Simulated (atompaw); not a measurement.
**molybdenum (Mo) PAW (atompaw): all-electron and pseudo phase curves**

Mo (Z = 42), PAW, made with atompaw 4.2.0.5 (LDA (PW92), scalar-relativistic). Core [Kr], reference 4d5 5s1 5p0. Waves: 5s (bound): rc 3.00 bohr; 5s channel at 4 Ry: rc 2.80 bohr; 5p (bound, empty): rc 3.00 bohr; 5p channel at 0.4 Ry: rc 3.00 bohr; 4d (bound): rc 3.00 bohr; 4d channel at 0.45 Ry: rc 2.35 bohr. Local part: bessel scheme, radius 2.20 bohr. Core correction: smooth core density matched at 2.80 bohr. Augmentation charge: besselshape compensation charge, radius 2.75 bohr; PAW radius 3.00 bohr; waves and projectors: custom rrkj gramschmidtortho.

The phase is arctan(r·u′/u) with u = r·R(r), unwrapped; energies in Ry, scanned from -2 to 5 Ry. A pole is an energy at which the radial function vanishes at the test radius. The pseudo phase is shifted by a multiple of π to meet the all-electron one at the reference energy, and phase errors are pseudo minus all-electron; the curves can meet again beyond the range given. Levels narrower than the energy grid can be missing from the lists of poles.

Task: For each channel, where are the poles, and over which energies does the pseudopotential scatter like the atom?

Result:

```
channel  radius (bohr)  reference energy (Ry)  poles, all-electron  poles, pseudo  unbroken range about the reference energy with phases within 0.05 rad  phase error 1 Ry above the reference energy (rad)
      s           3.01                  -0.32                 1.38           1.37                                                        the whole range                                             -0.002
      p           3.01                  -0.09                 2.37     1.56, 2.90                                                              below 1.4                                             -0.004
      d           3.01                  -0.29          -0.00, 4.25    -0.00, 4.66                                                              below 1.8                                             +0.000
```

Phases in the p channel:

```
E (Ry)  all-electron  pseudo
 -2.00         1.332   1.322
 -1.76         1.310   1.304
 -1.52         1.286   1.281
 -1.28         1.255   1.252
 -1.04         1.216   1.214
 -0.80         1.162   1.161
 -0.56         1.085   1.084
 -0.32         0.961   0.961
 -0.08         0.742   0.742
  0.16         0.318   0.317
  0.40        -0.343  -0.343
  0.64        -0.868  -0.869
  0.88        -1.146  -1.149
  1.12        -1.297  -1.306
  1.36        -1.389  -1.419
  1.60        -1.452  -1.700
  1.84        -1.498  -4.539
  2.08        -1.535  -4.615
  2.32        -1.565  -4.654
  2.56        -1.592  -4.681
  2.80        -1.617  -4.704
  3.04        -1.641  -4.723
  3.28        -1.665  -4.740
  3.52        -1.691  -4.756
  3.76        -1.721  -4.771
  4.00        -1.755  -4.785
  4.24        -1.799  -4.800
  4.48        -1.859  -4.816
  4.72        -1.949  -4.832
  4.96        -2.099  -4.850
```

Cost: the atompaw run behind this took 8.2 s of wall time on one thread (processor not recorded).
